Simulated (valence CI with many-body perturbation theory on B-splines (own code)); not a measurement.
## Ac LXXVII: electric-dipole lines

Calculated by valence CI with perturbative core correlation (CI+MBPT): three valence electrons over a frozen Dirac-Fock core [Ne], radial functions for each j: 11 s, 11 p, 10 d, 8 f, 5 g, 2 h, with the one-electron correlation potential Σ1, the two-electron term Σ2, the three-electron term Σ3, Breit, model QED; selected CI, second order for the rest, scaled by the run's own slope (own B-spline code, finite nucleus).

The last digits are not significant, and no measured levels were compared; by estimate large intervals hold to a few tenths of a per cent, small ones and those within an open d or f shell to about a per cent.

Lines 1 to 50 of 579 in falling wavelength, among levels below 383.12 Ry, chosen from the strongest by gf and those to the six lowest levels. Wavelengths and rates use the calculated energies. Electric multipoles are in the length gauge, E1 and E2 with the static RPA response of the core. Weak lines are less certain than strong ones. Lines between different terms over intervals too small for the method are left out, as are lines whose strength nearly cancels. The highest levels of a list are the least certain.

Levels are named by their leading jj configuration (3d3/2^4 stands for four electrons in 3d with j = 3/2), which in mixed levels can hold well under half, so a name can repeat and another be missing. Letters in brackets count levels of one name in rising energy.

| λ vac (nm) | Upper | Lower | A (s⁻¹) | log gf | Branch % |
| --- | --- | --- | --- | --- | --- |
| 13.22 | (3s 3p1/2 4p1/2) J=1/2 [a] | (3s 3p1/2 4s) J=1/2 [a] | 1.70e+10 | -1.05 | 0.0 |
| 13.16 | (3s 3p1/2 4p1/2) J=3/2 | (3s 3p1/2 4s) J=3/2 | 1.09e+10 | -0.94 | 0.0 |
| 12.21 | (3s^2 4p1/2) J=1/2 | (3s^2 4s) J=1/2 | 2.31e+10 | -0.99 | 0.0 |
| 10.76 | (3s 3p1/2 4p1/2) J=1/2 [b] | (3s 3p1/2 4s) J=3/2 | 3.00e+10 | -0.98 | 0.0 |
| 6.572 | (3s 3p1/2 3p3/2) J=3/2 [a] | (3s^2 3p3/2) J=3/2 | 3.25e+09 | -2.07 | 3.7 |
| 6.293 | (3p1/2 3d3/2 3d5/2) J=9/2 | (3s 3d3/2 3d5/2) J=7/2 [b] | 2.45e+10 | -0.84 | 3.7 |
| 6.251 | (3p1/2 3p3/2 3d5/2) J=9/2 | (3s 3p3/2 3d5/2) J=7/2 [b] | 1.54e+10 | -1.04 | 0.4 |
| 5.910 | (3p1/2 3d3/2 3d5/2) J=7/2 [a] | (3s 3d3/2 3d5/2) J=5/2 [a] | 2.19e+10 | -1.04 | 3.1 |
| 5.835 | (3s 3p1/2 3p3/2) J=5/2 | (3s^2 3p3/2) J=3/2 | 2.52e+10 | -1.11 | 99.3 |
| 5.818 | (3s 3p1/2 3d5/2) J=7/2 | (3s^2 3d5/2) J=5/2 | 3.89e+10 | -0.80 | 6.7 |
| 5.716 | (3p1/2 3d5/2^2) J=9/2 | (3s 3d5/2^2) J=7/2 | 5.60e+10 | -0.56 | 5.1 |
| 5.602 | (3p1/2 3d5/2^2) J=5/2 | (3s 3d5/2^2) J=3/2 | 4.67e+10 | -0.88 | 3.5 |
| 5.420 | (3p1/2 3p3/2 3d3/2) J=7/2 | (3s 3p3/2 3d3/2) J=7/2 | 2.94e+10 | -0.98 | 0.3 |
| 5.412 | (3s 3p1/2^2) J=1/2 | (3s^2 3p1/2) J=1/2 | 6.66e+10 | -1.23 | 100.0 |
| 5.402 | (3p1/2 3p3/2 3d5/2) J=5/2 [a] | (3s 3p3/2 3d5/2) J=3/2 [a] | 4.14e+10 | -0.96 | 0.7 |
| 5.275 | (3p1/2 3d5/2^2) J=3/2 | (3s 3d5/2^2) J=5/2 | 7.05e+10 | -0.93 | 4.7 |
| 5.273 | (3s 3p1/2 3p3/2) J=3/2 [b] | (3s^2 3p3/2) J=3/2 | 4.31e+10 | -1.14 | 1.5 |
| 5.263 | (3p1/2^2 3p3/2) J=3/2 | (3s 3p1/2 3p3/2) J=3/2 [b] | 5.84e+10 | -1.01 | 2.8 |
| 5.239 | (3p1/2^2 3d5/2) J=5/2 | (3s 3p1/2 3d5/2) J=3/2 | 5.63e+10 | -0.86 | 7.6 |
| 5.196 | (3s 3p1/2 3d3/2) J=3/2 [a] | (3s 3p1/2 3p3/2) J=5/2 | 1.42e+10 | -1.64 | 4.9 |
| 5.187 | (3p1/2 3d5/2^2) J=5/2 | (3s 3d5/2^2) J=5/2 | 5.19e+10 | -0.90 | 3.9 |
| 5.177 | (3p1/2 3d5/2^2) J=7/2 | (3s 3d5/2^2) J=9/2 | 6.93e+10 | -0.65 | 5.1 |
| 5.148 | (3p1/2 3p3/2 3d5/2) J=3/2 [a] | (3s 3p3/2 3d5/2) J=5/2 [a] | 6.62e+10 | -0.98 | 0.9 |
| 5.143 | (3p1/2^2 3d5/2) J=5/2 | (3s 3p1/2 3d5/2) J=5/2 [b] | 5.69e+10 | -0.87 | 7.7 |
| 5.098 | (3s 3p1/2 3d3/2) J=5/2 | (3s 3p1/2 3p3/2) J=3/2 [b] | 1.66e+10 | -1.41 | 36.5 |
| 5.091 | (3p1/2 3d3/2 3d5/2) J=7/2 [b] | (3s 3d3/2 3d5/2) J=9/2 | 6.78e+10 | -0.68 | 0.6 |
| 5.080 | (3p1/2 3p3/2^2) J=5/2 | (3s 3p3/2^2) J=5/2 | 4.12e+10 | -1.02 | 0.8 |
| 5.063 | (3p1/2 3p3/2 3d5/2) J=5/2 [a] | (3s 3p3/2 3d5/2) J=5/2 [a] | 4.10e+10 | -1.02 | 0.7 |
| 5.028 | (3p1/2 3d5/2^2) J=9/2 | (3s 3d5/2^2) J=9/2 | 4.56e+10 | -0.76 | 4.2 |
| 4.999 | (3p1/2 3p3/2 3d5/2) J=7/2 [b] | (3s 3p3/2 3d5/2) J=7/2 [a] | 3.65e+10 | -0.96 | 0.8 |
| 4.985 | (3p1/2 3p3/2 3d3/2) J=5/2 [a] | (3p1/2 3p3/2^2) J=5/2 | 4.77e+10 | -0.97 | 0.8 |
| 4.939 | (3s 3p1/2 3p3/2) J=1/2 | (3s^2 3p3/2) J=3/2 | 5.19e+10 | -1.42 | 0.3 |
| 4.911 | (3p1/2^2 3d3/2) J=3/2 | (3s 3p1/2 3d3/2) J=5/2 | 1.16e+11 | -0.78 | 49.3 |
| 4.905 | (3p1/2 3p3/2 3d5/2) J=5/2 [b] | (3s 3p3/2 3d5/2) J=7/2 [a] | 5.72e+10 | -0.91 | 0.6 |
| 4.887 | (3p1/2^2 3d5/2) J=5/2 | (3s 3p1/2 3d5/2) J=7/2 | 1.06e+11 | -0.64 | 14.3 |
| 4.877 | (3p1/2 3p3/2^2) J=3/2 | (3s 3p3/2^2) J=5/2 | 8.72e+10 | -0.91 | 0.6 |
| 4.873 | (3p1/2 3p3/2 3d5/2) J=7/2 [a] | (3s 3p3/2 3d5/2) J=9/2 | 8.16e+10 | -0.63 | 0.9 |
| 4.817 | (3p1/2 3p3/2 3d3/2) J=5/2 [b] | (3s 3p3/2 3d3/2) J=7/2 | 8.96e+10 | -0.73 | 0.6 |
| 4.801 | (3p1/2^2 3p3/2) J=3/2 | (3s 3p1/2 3p3/2) J=5/2 | 9.39e+10 | -0.89 | 4.6 |
| 4.767 | (3p1/2^2 3d3/2) J=3/2 | (3p1/2^2 3p3/2) J=3/2 | 7.84e+10 | -0.97 | 33.4 |
| 4.732 | (3p1/2 3p3/2 3d5/2) J=9/2 | (3s 3p3/2 3d5/2) J=9/2 | 5.75e+10 | -0.71 | 1.4 |
| 4.725 | (3s 3p1/2 3d3/2) J=3/2 [a] | (3s 3p1/2 3p3/2) J=3/2 [a] | 2.21e+10 | -1.53 | 7.7 |
| 4.663 | (3s 3p1/2 3d3/2) J=5/2 | (3s 3p1/2 3p3/2) J=5/2 | 1.54e+10 | -1.52 | 33.8 |
| 4.454 | (3s 3p1/2 3d3/2) J=1/2 | (3s 3p1/2 3p3/2) J=3/2 [b] | 2.64e+09 | -2.80 | 0.0 |
| 4.438 | (3p1/2 3d3/2 3d5/2) J=9/2 | (3p1/2 3p3/2 3d5/2) J=9/2 | 4.71e+10 | -0.86 | 7.2 |
| 4.396 | (3p1/2^2 3p3/2) J=3/2 | (3s 3p1/2 3p3/2) J=3/2 [a] | 1.02e+10 | -1.93 | 0.5 |
| 4.249 | (3s 3p1/2 3d3/2) J=3/2 [b] | (3s 3p1/2 3p3/2) J=3/2 [b] | 3.35e+09 | -2.44 | 0.0 |
| 3.989 | (3d3/2 3d5/2^2) J=11/2 | (3p3/2 3d5/2^2) J=11/2 | 3.40e+10 | -1.01 | 0.4 |
| 3.942 | (3s 3p1/2 3d3/2) J=3/2 [b] | (3s 3p1/2 3p3/2) J=5/2 | 1.28e+10 | -1.92 | 0.1 |
| 3.817 | (3s 3p1/2 3d3/2) J=1/2 | (3s 3p1/2 3p3/2) J=3/2 [a] | 8.71e+09 | -2.42 | 0.1 |

How does gf follow from A for the line at 5.818 nm?

gf = 1.4992 × (2J+1)_upper × A / σ², with σ = 1718728 cm⁻¹ and 2J+1 = 8: gf = 0.158.

Cost: the run behind this took 70 s of wall time on one thread of Intel Xeon Platinum 8488C (Sapphire Rapids). The host was shared with other jobs, which can slow a run.
